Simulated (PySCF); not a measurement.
C4H13GaO2Si.
Z-matrix (Å and degrees, PBE0-D3(BJ)/def2-SVP geometry), rows numbered from 1:
```
Si
O   1  1.6346
Ga  2  1.8335  1  145.47
O   3  2.0858  2   91.75  1   167.32
C   4  1.4333  3  117.99  2    76.12
C   5  1.5182  4  104.09  3   -90.98
C   6  1.5384  5  103.37  4   -33.34
C   4  1.4385  3  115.26  2   -51.47
H   1  1.5009  2  110.04  3  -141.46
H   1  1.5003  2  111.80  3    99.57
H   1  1.5012  2  112.77  3   -21.52
H   3  1.5706  2  113.89  1   -91.29
H   3  1.5695  2  113.12  1    65.11
H   5  1.0977  4  107.59  3    31.66
H   5  1.1040  4  108.07  3   149.30
H   6  1.0988  5  112.20  4  -155.75
H   6  1.0981  5  109.24  4    83.46
H   7  1.0995  6  112.00  5  -104.99
H   7  1.0975  6  110.73  5   134.23
H   8  1.0970  4  107.36  3   -20.14
H   8  1.1018  4  107.61  3  -137.37
```

Level: PBE0/pcSseg-1 in PySCF, non-relativistic, on one gas-phase PBE0-D3(BJ)/def2-SVP geometry that isn't relaxed in the solvent. The solvent is an IEF-PCM continuum (cavity from Bondi-type radii × 1.2). The model holds no explicit solvent molecules, cavitation or dispersion. Spin–orbit coupling is left out although an atom past zinc is present.

Gas phase at PBE0/pcSseg-1: HOMO -7.43 eV, LUMO 0.47 eV, dipole 4.32 D.

Q: What does the continuum do to the energy, the frontier levels and the dipole at PBE0/pcSseg-1 in methanol and acetonitrile?

A: 
| solvent | ε | E(solvent) − E(gas) (kcal/mol) | polarisation term (kcal/mol) | distortion of the solute (kcal/mol) | HOMO (eV) | LUMO (eV) | dipole (D) |
| --- | --- | --- | --- | --- | --- | --- | --- |
| methanol | 32.61 | -4.34 | -4.90 | 0.56 | -7.62 | 0.41 | 5.16 |
| acetonitrile | 35.69 | -4.36 | -4.92 | 0.56 | -7.62 | 0.41 | 5.17 |

The first energy column is the sum of the next two and covers electrostatics alone. From methanol to acetonitrile the lowering changes by a factor 1.00, Onsager's factor (ε − 1)/(2ε + 1) by 1.00 and ε itself by 1.1.

Q: Which radius a makes the point-dipole formula ΔE = −[(ε − 1)/(2ε + 1)]·μ²/a³ give the value in acetonitrile, with the gas-phase dipole?

A: μ = 1.698 au and |ΔE| = 0.00694 Eh give a = 3.09 Å; the farthest nucleus lies 4.18 Å from the centroid of the nuclei, so such a sphere wouldn't even hold the nuclei. The formula assumes a rigid point dipole at the centre of a sphere.

Q: Which Hirshfeld charges (PBE0/pcSseg-1) respond most in acetonitrile (means over atoms taken as equivalent)?

A: 
| atoms | environment | gas (e) | solvent (e) | change |
| --- | --- | --- | --- | --- |
| H12/H13 | hydrogen on gallium | -0.144 | -0.154 | -0.010 |
| O4 | oxygen bonded to 2 C and Ga | -0.068 | -0.073 | -0.005 |
| Ga3 | gallium bonded to 2 O and 2 H | +0.387 | +0.392 | +0.005 |
| H14/H15/H20/H21 | methylene hydrogen | +0.051 | +0.055 | +0.004 |
| H9/H10/H11 | Si–H hydrogen | -0.095 | -0.098 | -0.003 |
| C5/C8 | sp3 carbon bound to oxygen | +0.020 | +0.021 | +0.001 |

Q: Which Mayer bond orders change most in acetonitrile?

A: 
```tsv
bond	length (Å)	gas	solvent	change
Ga3–O4	2.086	0.234	0.256	+0.022
Ga3–H13	1.570	0.929	0.912	-0.017
O4–C5	1.433	0.831	0.819	-0.012
Ga3–H12	1.571	0.921	0.909	-0.012
Si1–O2	1.635	1.036	1.047	+0.011
C8–O4	1.439	0.821	0.810	-0.011
Si1–H11	1.501	0.914	0.909	-0.005
C6–H17	1.098	0.928	0.933	+0.005
```

Q: How do the nuclear quadrupole coupling constants eQVzz/h respond in acetonitrile?

A: 
```csv
nucleus,Q (barn),gas (MHz),solvent (MHz),η gas,η solvent
17O at O2,-0.0256,-6.35,-6.35,0.37,0.34
69Ga at Ga3,0.171,99.21,94.71,0.79,0.79
17O at O4,-0.0256,11.73,11.55,0.71,0.68
```

Timing: 3 timed runs behind this (PBE0/pcSseg-1 NMR shielding; inputs of 21 atoms) took 48 to 63 s of wall time each, on one thread of Arm Neoverse V1. The hosts were shared with other jobs, which can slow a run.
